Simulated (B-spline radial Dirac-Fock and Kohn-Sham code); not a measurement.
## X-ray scattering factor of U²⁺

System: uranium as U²⁺, configuration [Rn] 5f4.

The run's input, task.json:

```json
{"items": [{
  "Z": 92,
  "q": 2,
  "cfg": [[1, 0, 2], [2, 0, 2], [2, 1, 6], [3, 0, 2], [3, 1, 6], [3, 2, 10], [4, 0, 2], [4, 1, 6], [4, 2, 10], [4, 3, 14], [5, 0, 2], [5, 1, 6], [5, 2, 10], [5, 3, 4], [6, 0, 2], [6, 1, 6]],
  "A": 238,
  "rrms": 5.8571,
  "do": ["scatter"],
  "s": [0.0, 0.05, 0.1, 0.15, 0.2, 0.25, 0.3, 0.35, 0.4, 0.45, 0.5, 0.6, 0.7, 0.8, 0.9, 1.0, 1.1, 1.2, 1.4, 1.6, 1.8, 2.0, 2.5, 3.0, 3.5, 4.0, 5.0, 6.0],
  "pz": [0, 0.1, 0.2, 0.3, 0.4, 0.5, 0.6, 0.8, 1.0, 1.2, 1.4, 1.6, 1.8, 2.0, 2.5, 3.0, 4.0, 5.0, 7.0, 10.0, 15.0, 20.0, 30.0, 40.0, 60.0, 100.0],
  "hv_scatter": [1000, 2000, 8047.8, 10000, 30000, 50000, 100000, 1000000]
}]}
```

Launch: `python xray_run.py task.json out`

The computed values come from a radial atomic solver: Dirac-Fock orbitals of the configuration average with a finite nucleus. f₀ is the Fourier transform of the spherical electron density, S the Waller-Hartree incoherent function, and s = sin θ/λ. The electron scattering factor follows from the Mott-Bethe formula f_e = 0.023934 Å⁻¹·(Z − f₀)/s².

```
s (Å⁻¹)      f₀       S  f_e (Å)
      0  90.000   0.000        –
   0.05  88.952   1.161   29.179
    0.1  86.072   3.974   14.187
   0.15  81.998   7.236   10.639
    0.2  77.427  10.319    8.720
   0.25  72.883  13.197    7.321
    0.3  68.648  15.939    6.210
   0.35  64.816  18.516    5.311
    0.4  61.366  20.886    4.583
   0.45  58.238  23.063    3.990
    0.5  55.369  25.100    3.507
    0.6  50.236  28.925    2.777
    0.7  45.760  32.505    2.259
    0.8  41.856  35.834    1.875
    0.9  38.452  38.905    1.582
      1  35.464  41.701    1.353
    1.1  32.805  44.205    1.171
    1.2  30.402  46.425    1.024
    1.4  26.197  50.200    0.804
    1.6  22.694  53.419    0.648
    1.8  19.876  56.325    0.533
      2  17.705  59.006    0.445
    2.5  14.337  64.874    0.297
      3  12.291  69.474    0.212
    3.5  10.490  72.870    0.159
      4   8.817  75.405    0.124
      5   6.373  79.020    0.082
      6   5.134  81.532    0.058
```

f₀ starts at the number of electrons, 90, and has fallen to half at s ≈ 0.72 Å⁻¹. The sum of ⟨r²⟩ over the electrons is 58.18 bohr². For an ion f_e diverges as s goes to zero, because of the net charge.
